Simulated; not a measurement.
Neutral mendelevium inside a hard spherical wall (all orbitals vanish at R), configuration held at [Rn] 5f13 7s2 and not refilled when levels cross. Calculated with a radial shooting solver on a logarithmic mesh with Libxc functionals: scalar-relativistic Kohn-Sham, r2SCAN, spin-polarised, spherical densities, finite nucleus; open shells are filled with parallel spins first (spin-orbit coupling, left out, can overturn this in heavy ions); meta-GGA in the generalised Kohn-Sham scheme; Fermi nuclear charge, rms radius 5.89 fm (estimated from 0.836 A^(1/3) + 0.57 fm). Eigenvalues in eV for spin up, with the zero of energy where the potential of the charges vanishes at infinity; a dash marks a level that is unbound or too diffuse for the functional's potential to be trusted. A positive occupied level is held by the wall or, in an anion where self-interaction has pushed it up, behind a barrier. The pressure on the wall is -dE/dV.

| R (bohr) | E (hartree) | kinetic (hartree) | e(6s) | e(6p) | e(5f) | e(7s) | e(7p, empty) | e(6d, empty) | pressure (GPa) |
|---|---|---|---|---|---|---|---|---|---|
| free | -35612.7090 | 43759.916 | -63.497 | -26.415 | -5.985 | -4.189 | -0.546 | -0.158 | 0 |
| 20 | -35612.7090 | 43759.916 | -63.497 | -26.415 | -5.985 | -4.189 | -0.545 | -0.158 | < 0.0001 |
| 15 | -35612.7090 | 43759.916 | -63.496 | -26.414 | -5.984 | -4.188 | -0.535 | -0.154 | < 0.0001 |
| 8 | -35612.6976 | 43760.012 | -62.997 | -25.922 | -5.494 | -3.760 | 0.639 | 0.439 | 0.419 |
| 6 | -35612.6256 | 43760.416 | -61.621 | -24.596 | -4.139 | -2.104 | 4.137 | 2.088 | 5.41 |
| 4 | -35611.9695 | 43763.391 | -56.618 | -19.998 | 0.981 | 8.177 | 22.163 | 9.093 | 138 |
| 3.5 | -35611.2526 | 43766.614 | -53.106 | -16.675 | 4.793 | 17.288 | 36.281 | 14.398 | 407 |
| 3 | -35609.5278 | 43774.193 | -46.677 | -10.071 | 12.065 | 36.029 | 62.997 | 24.688 | 1400 |
| 2 | -35589.4927 | 43851.844 | -2.162 | 45.216 | 60.192 | 185.73 | 248.93 | 104.52 | 31700 |
| 1.5 | -35526.4938 | 44072.731 | 106.52 | 187.00 | 149.45 | 509.19 | 619.65 | 287.58 | 264000 |

Cost: 10 timed runs behind this needed 0.32 to 0.4 s of wall time each (median 0.36 s), on one thread (processor not recorded).
